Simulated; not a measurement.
Reactions of H5SbSi (`[SiH3][SbH2]`).

Program: an electronic-structure code. Geometries: PBE0-D4/def2-TZVP. ΔE: electronic, gas phase. CCSD(T)/CBS is the MP2 limit (def2-TZVPP, def2-QZVPP) plus CCSD(T) − MP2 in def2-TZVPP, frozen cores. This one scheme is used for every species. DFT in def2-TZVPP. Elements past krypton have def2 core potentials. For Sb, Zr outer-core shells are correlated without core-valence functions, which leaves a few kJ/mol of doubt a bond. One conformer a species, not always the lowest. Close contacts that the SMILES don't draw, and that count in the energies: Cl···Al 2.60 Å in `O[B]([AlH2])CCl`.

```tsv
reaction	PBE-D4 (kcal/mol)	CCSD(T)/CBS(def2) (kcal/mol)
`[SiH3][SbH2]` + `O[SiH](Cl)Cl` → `[SiH3]O[SiH](Cl)Cl` + `[SbH3]`	-11.4	-16.0
`[SiH3][SbH2]` + `C=C=N` → `C=C=[N][SbH2]` + SiH₄	8.5	6.9
`[SiH3][SbH2]` + `C=C(Cl)S[SiH3]` → `[SiH3][S][SbH][SiH3]` + `C=CCl`	-21.8	-24.2
`[SiH3][SbH2]` + `BOCF` → `FCOB[SiH3]` + `[SbH3]`	13.3	15.0
`[SiH3][SbH2]` + `N=C[SiH](N)N` → `[NH2][SbH][SiH3]` + `N=C[SiH2]N`	22.4	24.1
`[SiH3][SbH2]` + `O[B]([AlH2])CCl` → `ClC[SiH2][SbH2]` + `O[BH][AlH2]`	10.8	9.0
`[SiH3][SbH2]` + `C[O][Zr]([CH3])([OH])[Cl]` → `[CH3][Zr]([OH])([Cl])[O][SiH3]` + `[CH3][SbH2]`	-27.0	-33.6
`[SiH3][SbH2]` + `NC1(F)C=C[SiH2]1` → `N[SiH2][SbH2]` + `FC1C=C[SiH2]1`	-14.3	-17.4
`[SiH3][SbH2]` + H₂S → `[SH][SbH2]` + SiH₄	-1.6	-2.3
`[SiH3][SbH2]` + `[NH2][Al]([OH])[OH]` → `[OH][SbH][SiH3]` + `[NH2][AlH][OH]`	31.9	34.5
```

Largest T1 diagnostic: 0.016, for `C[O][Zr]([CH3])([OH])[Cl]`.

Wall-clock times of runs on species here (3 to 13 atoms): PBE-D4/def2-TZVPP single point (29 runs), 0.2 to 6 s each on 2 to 4 threads, plus one NVIDIA H100 GPU for 2 of the runs; PBE0-D4/def2-TZVP vibrational analysis (21 runs), 2.9 s to 5.6 min each on 2 to 4 threads. They ran on various AMD EPYC, Arm Neoverse and Intel Xeon processors (where recorded). Some hosts and some GPUs were shared, so the times are rough. The program was a development build.
